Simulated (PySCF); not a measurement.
These 7 structures share the formula C4H10N2OSi2. Method: PySCF, PBE0-D3(BJ)/def2-SVP geometry optimisation, gas phase. One conformer each; no zero-point energy, no entropy. No frequencies were run at this level. Point groups hold within 0.08 Å.

Question: Rank from lowest to highest electronic energy at this level (kcal/mol).
A. `[CH3:1][O:2][Si@@H:3]1[CH2:4][C@H:5]([C:6]#[N:7])[SiH2:8][NH:9]1` with C1–O2–Si3–C4 -100°, O2–Si3–C4–C5 -141°, Si3–C4–C5–C6 162°, C4–C5–Si8–N9 -32°, C5–Si8–N9–Si3 16°
B. `Cc1cc(N([SiH3])[SiH3])on1`
C. `[NH2:1][Si@H:2]([O:3][SiH3:4])[n:5]1[cH:6][cH:7][cH:8][cH:9]1` with H–N1–Si2–O3 -90° and 68°, N1–Si2–O3–Si4 -48°, N1–Si2–N5–C6 -34°
D. `[CH3:1][c:2]1[cH:3][n:4][cH:5][n:6]1[SiH2:7][O:8][SiH3:9]` with C5–N6–Si7–O8 -1°
E. `[N:1]#[C:2][CH2:3][O:4][Si@H:5]1[CH2:6][CH2:7][SiH2:8][NH:9]1` with C2–C3–O4–Si5 -135°, C3–O4–Si5–C6 160°, O4–Si5–C6–C7 139°, Si5–C6–C7–Si8 -30°, C6–C7–Si8–N9 28°, C7–Si8–N9–Si5 -15°
F. `[CH:1]#[C:2][Si:3]1([O:4][CH2:5][CH3:6])[NH:7][SiH2:8][NH:9]1` with C2–Si3–O4–C5 20°, Si3–O4–C5–C6 78°
G. `[CH3:1][O:2][Si@@H:3]1[CH2:4][C@@H:5]([C:6]#[N:7])[SiH2:8][NH:9]1` with C1–O2–Si3–C4 175°, O2–Si3–C4–C5 -87°, Si3–C4–C5–C6 -165°, C4–C5–Si8–N9 30°, C5–Si8–N9–Si3 -7°

Answer: C (0.0), D (21.0), G (31.7), A (32.8), E (36.4), F (38.5), B (88.2).

As drawn, the lowest has an N–H bond and an Si–O bond, which the highest lacks; the highest has an N–O linkage, which the lowest lacks. Neighbours under 2.5 kcal/mol apart (CO[Si@@H]1C[C@@H](C#N)[SiH2]N1 and CO[Si@@H]1C[C@H](C#N)[SiH2]N1; N#CCO[Si@H]1CC[SiH2]N1 and C#C[Si]1(OCC)N[SiH2]N1) can change places with a better method, another conformer or zero-point energy. CO[Si@@H]1C[C@@H](C#N)[SiH2]N1 and CO[Si@@H]1C[C@H](C#N)[SiH2]N1 are stereoisomers, 1.1 kcal/mol apart in the conformers taken.

```json
{"SMILES": "N[Si@H](O[SiH3])n1cccc1", "E (Eh)": "-921.22946", "E rel (kcal/mol)": "0.0", "dipole (D)": "2.74", "point group": "C1", "A, B, C (MHz)": "1874, 818.3, 627.5"}
{"SMILES": "Cc1cncn1[SiH2]O[SiH3]", "E (Eh)": "-921.19603", "E rel (kcal/mol)": "21.0", "dipole (D)": "3.48", "point group": "near Cs", "A, B, C (MHz)": "2358, 684.3, 539.0"}
{"SMILES": "CO[Si@@H]1C[C@@H](C#N)[SiH2]N1", "E (Eh)": "-921.17892", "E rel (kcal/mol)": "31.7", "dipole (D)": "5.60", "point group": "C1", "A, B, C (MHz)": "2307, 701.6, 608.6"}
{"SMILES": "CO[Si@@H]1C[C@H](C#N)[SiH2]N1", "E (Eh)": "-921.17722", "E rel (kcal/mol)": "32.8", "dipole (D)": "5.14", "point group": "C1", "A, B, C (MHz)": "2284, 673.8, 560.3"}
{"SMILES": "N#CCO[Si@H]1CC[SiH2]N1", "E (Eh)": "-921.17147", "E rel (kcal/mol)": "36.4", "dipole (D)": "4.25", "point group": "C1", "A, B, C (MHz)": "3389, 517.6, 477.0"}
{"SMILES": "C#C[Si]1(OCC)N[SiH2]N1", "E (Eh)": "-921.16806", "E rel (kcal/mol)": "38.5", "dipole (D)": "1.44", "point group": "C1", "A, B, C (MHz)": "1816, 832.3, 690.0"}
{"SMILES": "Cc1cc(N([SiH3])[SiH3])on1", "E (Eh)": "-921.08895", "E rel (kcal/mol)": "88.2", "dipole (D)": "2.95", "point group": "–", "A, B, C (MHz)": "2141, 755.4, 567.8"}
```

Question: How do the relative energies change in single points at PBE0/pcSseg-1 (no added dispersion term) on the same geometries?

Answer: 
| SMILES | PBE0-D3(BJ)/def2-SVP (kcal/mol) | PBE0/pcSseg-1 (kcal/mol) | shift |
| --- | --- | --- | --- |
| N[Si@H](O[SiH3])n1cccc1 | 0.0 | 0.0 | 0.0 |
| Cc1cncn1[SiH2]O[SiH3] | 21.0 | 21.4 | +0.4 |
| CO[Si@@H]1C[C@@H](C#N)[SiH2]N1 | 31.7 | 29.6 | -2.1 |
| CO[Si@@H]1C[C@H](C#N)[SiH2]N1 | 32.8 | 30.6 | -2.2 |
| N#CCO[Si@H]1CC[SiH2]N1 | 36.4 | 34.2 | -2.2 |
| C#C[Si]1(OCC)N[SiH2]N1 | 38.5 | 34.5 | -4.0 |
| Cc1cc(N([SiH3])[SiH3])on1 | 88.2 | 90.0 | +1.8 |

Each column counts from its own lowest isomer. The order is unchanged; the largest shift is 4.0 kcal/mol.

Wall-clock times with 19 atoms in the input: PBE0/pcSseg-1 NMR shielding (7 runs), 36 to 99 s each; PBE0-D3(BJ)/def2-SVP geometry optimisation (7 runs), 2 to 11 min each. They ran on one thread of various Arm Neoverse processors. Each time covers all that its run computed. The hosts were shared with other jobs.
